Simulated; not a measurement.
Reactions of CH$_{9}$BGeSi, SMILES `C[BH][GeH2][SiH3]`.

Program: an electronic-structure code. Geometries: PBE0-D4/def2-TZVP. ΔE: electronic, gas phase. CCSD(T)/CBS is the MP2 limit (def2-TZVPP, def2-QZVPP) plus CCSD(T) − MP2 in def2-TZVPP, frozen cores. This one scheme is used for every species. DFT in def2-TZVPP. Elements past krypton have def2 core potentials. For Cd, Ge, Se outer-core shells are correlated without core-valence functions, which leaves a few kJ/mol of doubt a bond. Scalar relativity is left out up to krypton. Each species was taken in one conformer, which may not be the lowest.

```tsv
reaction	CCSD(T)/CBS(def2) (kJ/mol)
`C[BH][GeH2][SiH3]` + `F[SiH2]C=S` → `CBC=S` + `F[SiH2][GeH2][SiH3]`	-34
`C[BH][GeH2][SiH3]` + `[OH][Cd][OH]` → `[OH][Cd][O][SiH3]` + `C[BH][GeH3]`	-80
`C[BH][GeH2][SiH3]` + H₂ → `[SiH3][GeH3]` + `BC`	-16
`C[BH][GeH2][SiH3]` + `O[Si]O` → `CO[Si]O` + `[BH2][GeH2][SiH3]`	110
`C[BH][GeH2][SiH3]` + `O=C(O)[SeH]` → `O=C([SeH])O[SiH3]` + `C[BH][GeH3]`	-55
`C[BH][GeH2][SiH3]` + `O[SiH2]F` → `CBO[SiH2]F` + `[SiH3][GeH3]`	?
`C[BH][GeH2][SiH3]` + `F[SiH2][GeH2][SiH3]` → `[SiH3][GeH2][SiH2][GeH2][SiH3]` + `CBF`	-64
`C[BH][GeH2][SiH3]` + `BCBN` → `B[CH2][GeH2][SiH3]` + `CBBN`	36
`C[BH][GeH2][SiH3]` + `CC(=N)[SiH3]` → `C/C([SiH3])=N\[SiH3]` + `C[BH][GeH3]`	?
`C[BH][GeH2][SiH3]` + `OBCCl` → `CBCBO` + `[SiH3][GeH2][Cl]`	?
```

Task: Fill in the missing values. (Best estimate.)

Result: the program gave: `C[BH][GeH2][SiH3]` + `O[SiH2]F` → `CBO[SiH2]F` + `[SiH3][GeH3]`: -138.0 kJ/mol; `C[BH][GeH2][SiH3]` + `CC(=N)[SiH3]` → `C/C([SiH3])=N\[SiH3]` + `C[BH][GeH3]`: +1.5 kJ/mol; `C[BH][GeH2][SiH3]` + `OBCCl` → `CBCBO` + `[SiH3][GeH2][Cl]`: -143.0 kJ/mol.

Largest T1 diagnostic: 0.019, for `CBC=S`.

Wall times of runs on species here (2 to 17 atoms): PBE0-D4/def2-TZVPP single point (27 runs), 0.05 to 6.5 s each on 2 to 4 threads, plus one NVIDIA H100 GPU for one of the runs; PBE0-D4/def2-TZVP vibrational analysis (19 runs), 0.15 s to 3.4 min each on 2 to 4 threads. They ran on various AMD EPYC, Arm Neoverse and Intel Xeon processors (where recorded). Some hosts and some GPUs were shared with other jobs. The program was a development build.
